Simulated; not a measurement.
A nudged elastic band was laid between two geometries of CH6Sn + H3N (12 atoms, charge 0, multiplicity 1).

These are results of an electronic-structure code, RKS B3LYP-D4/def2-SVP, not measurements.

```json
{"movable images": "5", "climbing image": "yes", "spring": "5.0 eV/Å²", "optimiser": "quadratic models (default)", "start path": "through a guess of the saddle point", "force threshold": "0.05 eV/Å", "iteration limit": "60", "end points": "relaxed"}
```

Initial state:

```xyz
12
Properties=species:S:1:pos:R:3
Sn -0.169 -0.223 0.143
C -0.239 -0.225 2.316
H -0.928 -1.008 2.663
H 0.762 -0.426 2.725
H -0.593 0.748 2.684
H 1.450 -0.381 -0.419
H -0.838 1.233 -0.485
H -1.085 -1.550 -0.468
N 1.851 2.611 1.279
H 2.393 1.915 0.766
H 1.085 2.896 0.669
H 1.434 2.133 2.077
```

Final state:

```xyz
12
Properties=species:S:1:pos:R:3
Sn 0.499 0.511 -0.940
C -0.037 0.138 3.350
H -1.115 -0.012 3.191
H 0.461 -0.841 3.401
H 0.123 0.681 4.292
H 1.825 -0.121 -1.828
H -0.632 1.319 -1.948
H -0.293 -0.762 -0.079
N 1.299 1.982 0.265
H 2.012 1.640 0.909
H 0.603 2.475 0.824
H 0.378 0.716 2.513
```

(1) Which bonds break or form, and what moves?

(2) What energy profile does the band end with?

(3) What is the geometry of the highest image?

Results:

(1) Bonds broken: Sn1–C2, N9–H12. Bonds formed: Sn1–N9, C2–H12. CH6Sn + H3N becomes CH4 + H5NSn.

(2) The forces met the threshold. The highest image is number 3 of 0 to 6, 43.8 kcal/mol above the first end and 46.6 kcal/mol above the last; the last end lies 2.8 kcal/mol below the first. Neighbouring images differ by up to 2.0 eV, so the band resolves the path poorly. A vibrational analysis at the climbing image gives one clearly imaginary mode, 1238i cm⁻¹: a first-order saddle point. The orbitals stay closed-shell, which can raise the energy where a bond breaks towards radicals; this wasn't checked here.

```tsv
image	path coordinate (Å)	energy (kcal/mol)	Sn1–C2 (Å)	N9–H12 (Å)	Sn1–N9 (Å)
0	0.00	0.0	2.17	1.02	3.66
1	1.62	0.6	2.17	1.02	3.85
2	3.25	8.6	2.22	1.02	2.79
3	4.88	43.8	2.73	1.20	2.24
4	6.49	-2.2	3.65	2.29	2.07
5	8.11	-2.6	4.12	2.77	2.06
6	9.72	-2.8	4.34	2.74	2.06
```

(3) 
```xyz
12
Properties=species:S:1:pos:R:3
Sn 0.219 0.250 -0.141
C -0.207 0.245 2.552
H -1.154 -0.248 2.270
H 0.407 -0.513 3.073
H -0.484 1.021 3.291
H 1.017 0.571 -1.664
H -1.376 0.857 -0.304
H 0.445 -1.426 0.144
N 1.512 1.667 1.007
H 2.514 1.454 1.045
H 1.403 2.669 0.816
H 0.826 1.177 1.862
```

Run time: 8.6 min on 2 threads of Arm Neoverse V1, on a shared host, peak memory 0.23 GiB.
